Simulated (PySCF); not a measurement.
Calculation: PBE-D3(BJ)/def2-TZVP // TPSSh-D3(BJ)/def2-TZVP run with PySCF 2.14.0. All species are isolated molecules in the gas phase. One relaxed conformer stands for a flexible species; it need not be the lowest. Delta-SCF ions had no search for a lower state. Excitations are Tamm–Dancoff values on a coarser integration grid. The basis has no diffuse functions, so Rydberg states are missing or too high.

Reference species (SMILES): `C[SiH2][SiH2]C` (C–Si–Si–C torsion 180°) (neutral, multiplicity 1).

```json
{
 "vertical ionisation energy (Delta-SCF)": "9.40 eV",
 "T1 excitation (TDA)": "5.48 eV",
 "LUMO": "-0.74 eV"
}
```

Changed species: `C(C[SiH3])[SiH3]` (Si–C–C–Si torsion 180°).

What does the change do to the vertical ionisation energy (Delta-SCF), T1 excitation (TDA) and LUMO?

the vertical ionisation energy (Delta-SCF) rises by 0.22 eV, to 9.62 eV; the T1 excitation (TDA) increases by 0.75 eV, to 6.23 eV; the LUMO increases by 0.32 eV, to -0.42 eV.
